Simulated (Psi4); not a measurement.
Input for Psi4:
```
memory 2 GB

molecule {
-1 2
C     2.71370000    0.69860000   -0.02800000
O     1.44120000    0.34540000    0.44290000
C     0.72900000   -0.46100000   -0.46200000
C    -0.67420000   -0.70520000    0.07440000
O    -1.47700000    0.41840000   -0.18900000
C    -2.76110000    0.31140000    0.36370000
H     3.33360000   -0.19090000   -0.20480000
H     3.17080000    1.31310000    0.74430000
H     2.52410000    2.41310000   -2.83150000
H     1.24560000   -1.42710000   -0.59160000
H     0.65550000    0.03230000   -1.44200000
H    -1.10360000   -1.59660000   -0.41340000
H    -0.61520000   -0.89110000    1.15660000
H    -3.29860000   -0.55590000   -0.04340000
H    -2.72020000    0.21420000    1.45580000
H    -3.28990000    1.22420000    0.09910000
}

set {
  basis sto-3g
  reference uhf
  stability_analysis check
  scf_type pk
}

energy('scf')
print_variables()
```

Q: What number of basis functions does HF/STO-3G in Psi4 give?

A: 40

Q: Give the total energy at the level HF/STO-3G.

A: -302.6340 Eh

Q: What is the computed nuclear repulsion energy (HF/STO-3G)?

A: 252.2068 Eh

Q: Predict the <S^2> from HF/STO-3G.

A: 0.755

A gas-phase anion may not be bound at this level; its values then depend on the basis.

The molecule is dimethoxyethane with one C–H bond stretched to three times its length. The stability analysis finds a negative eigenvalue (-0.062), so the SCF converged on an unstable solution and a lower UHF state exists. The total energy and <S^2> above belong to the unstable one.
